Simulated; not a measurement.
Start from `B[SiH](F)S` and change one atom or group to get `F[SiH](S)S`.

PBE0-D4/def2-TZVP geometries, multiplicity 1. Each molecule was computed in one conformer, which needn't be the lowest.

```csv
property,`B[SiH](F)S`
HOMO–LUMO gap (PBE0/def2-TZVPP) / eV,6.85
HOMO–LUMO gap (PBE/def2-TZVPP) / eV,4.89
HOMO energy (PBE0/def2-TZVPP) / eV,-7.49
HOMO energy (B3LYP/def2-TZVPP) / eV,-7.30
HOMO–LUMO gap (ωB97M-V/def2-TZVPP) / eV,10.68
LUMO energy (PBE/def2-TZVPP) / eV,-1.50
```

Task: Give the same properties after the change, and the shifts. (An estimate is asked.)

Result: the program gave:
```json
{"property": "HOMO–LUMO gap (PBE0/def2-TZVPP) / eV", "`F[SiH](S)S`": "7.71", "shift": "0.86"}
{"property": "HOMO–LUMO gap (PBE/def2-TZVPP) / eV", "`F[SiH](S)S`": "5.53", "shift": "0.64"}
{"property": "HOMO energy (PBE0/def2-TZVPP) / eV", "`F[SiH](S)S`": "-7.93", "shift": "-0.44"}
{"property": "HOMO energy (B3LYP/def2-TZVPP) / eV", "`F[SiH](S)S`": "-7.66", "shift": "-0.36"}
{"property": "HOMO–LUMO gap (ωB97M-V/def2-TZVPP) / eV", "`F[SiH](S)S`": "11.77", "shift": "1.09"}
{"property": "LUMO energy (PBE/def2-TZVPP) / eV", "`F[SiH](S)S`": "-1.14", "shift": "0.36"}
```

With PBE0 the HOMO falls by 0.44 eV and the LUMO rises by 0.42 eV, so the gap widens by about 0.86 eV. PBE moves the HOMO by -0.29 eV and ωB97M-V by -0.55 eV. The zero-point energy changes by -30.5 kJ/mol with -3 modes.

B3LYP here is the variant with VWN-RPA as its local correlation; programs differ in this.

Wall-clock times of runs on species here (7 to 8 atoms): PBE0-D4/def2-TZVPP single point (2 runs), 2.7 to 3.6 s each; B97M-V/def2-TZVPP single point (2 runs), 8 to 12 s each; wB97M-V/def2-TZVPP single point (2 runs), 9.5 to 15 s each; PBE0-D4/def2-TZVP relaxation (2 runs), 24 to 28 s each; PBE0-D4/def2-TZVP vibrational analysis (2 runs), 91 s to 1.8 min each. They ran on 2 threads of AMD EPYC 7B13 or Arm Neoverse V1. The hosts were shared with other jobs. The program was a development build.
